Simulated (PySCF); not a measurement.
Ligands exchanged one at a time, In N(CH3)2-I. All species are isolated molecules in the gas phase. One relaxed conformer stands for each flexible species; it need not be the lowest. Strings in code marks are SMILES.

Method: PBE-D3(BJ)/def2-TZVP // PBE0-D3(BJ)/def2-SVP (PySCF). All candidates: neutral, multiplicity 1. Excitations are Tamm–Dancoff values on a coarser integration grid. The basis has no diffuse functions, so Rydberg states are missing or too high.

- S1 excitation (TDA) = 2.54 eV
- HOMO–LUMO gap = 2.39 eV
- LUMO = -2.32 eV

### Question
Say which member has these values.
A) `C[N](C)[In]([N](C)C)[N](C)C`
B) `C[N](C)[In]([I])[N](C)C` (C–N–In–I torsion -178°, I–In–N–C torsion 2°)
C) `[I][In]([I])[I]`
D) `C[N](C)[In]([I])[I]` (C–N–In–I torsion 180°)

### Answer
B, `C[N](C)[In]([I])[N](C)C` (C–N–In–I torsion -178°, I–In–N–C torsion 2°). The others give `C[N](C)[In]([I])[I]` (C–N–In–I torsion 180°): 2.31 eV, 2.16 eV, -3.13 eV; `[I][In]([I])[I]`: 3.00 eV, 2.86 eV, -3.85 eV; `C[N](C)[In]([N](C)C)[N](C)C`: 2.94 eV, 2.78 eV, -1.62 eV
